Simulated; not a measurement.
Reactions of C$_{2}$H$_{6}$AlI (`[AlH2][CH2]CI`).

Computed with an electronic-structure code on PBE0-D4/def2-TZVP structures; ΔE is electronic, products minus reactants. CBS: MP2 limit from def2 TZ/QZ plus the TZ coupled-cluster correction, frozen cores. This one scheme is used for every species. Elements past krypton have def2 core potentials. For I, Se outer-core shells are correlated without core-valence functions, which leaves a few kJ/mol of doubt a bond. Scalar relativity is left out up to krypton. Each species was taken in one conformer, which may not be the lowest. Close contacts that the SMILES don't draw, and that count in the energies: H···Al 1.95 Å in `BN([SiH3])[CH2][AlH2]`; Al···S 2.49 Å in `CSC[CH2][AlH2]`; H···Al 2.01 Å in `[AlH2][S][AlH][SiH3]`.

```tsv
reaction	MP2/CBS(def2) (kcal/mol)	HF/CBS(def2) (kcal/mol)
`[AlH2][CH2]CI` + `BN[SiH3]` → `BN([SiH3])[CH2][AlH2]` + `CI`	5.3	7.8
`[AlH2][CH2]CI` + `N=C[SeH]` → `[AlH2]/[N]=C\[SeH]` + `CCI`	-26.8	-28.0
`[AlH2][CH2]CI` + `O=CO` → `O=COCI` + `[CH3][AlH2]`	11.7	9.6
`[AlH2][CH2]CI` + `[SiH3][SiH2][SiH3]` → `[AlH2][SiH]([SiH3])[SiH3]` + `CCI`	-6.7	-5.9
`[AlH2][CH2]CI` + CH₃SH → `CSC[CH2][AlH2]` + HI	-8.7	-4.7
`[AlH2][CH2]CI` + CH₃NH₂ → `C[NH][AlH2]` + `CCI`	-26.3	-27.4
`[AlH2][CH2]CI` + `BO` → `BO[CH2][AlH2]` + `CI`	18.8	13.1
`[AlH2][CH2]CI` + `[SiH3][AlH][SH]` → `[AlH2][S][AlH][SiH3]` + `CCI`	-34.7	-29.1
`[AlH2][CH2]CI` + `O[SiH3]` → `O[SiH2][AlH2]` + `CCI`	2.3	-0.3
`[AlH2][CH2]CI` + `[SiH3]S` → `[AlH2][S][SiH3]` + `CCI`	-33.9	-34.1
```

Question: Give the CCSD(T)/CBS values in the same order. (Best estimate.)

Answer: the program gave: 4.1, -25.7, 10.5, -7.7, -8.8, -26.0, 16.5, -33.6, 0.1, -33.0 kcal/mol.

Largest T1 diagnostic: 0.016, for `O=CO`.

Wall-clock times of runs on species here (2 to 14 atoms): PBE0-D4/def2-TZVP relaxation (25 runs), 2 s to 2.3 min each; PBE0-D4/def2-TZVP vibrational analysis (21 runs), 3.6 s to 4.4 min each. They ran on 2 to 4 threads of various AMD EPYC, Arm Neoverse and Intel Xeon processors (where recorded). Some hosts were shared with other jobs. The program was a development build.
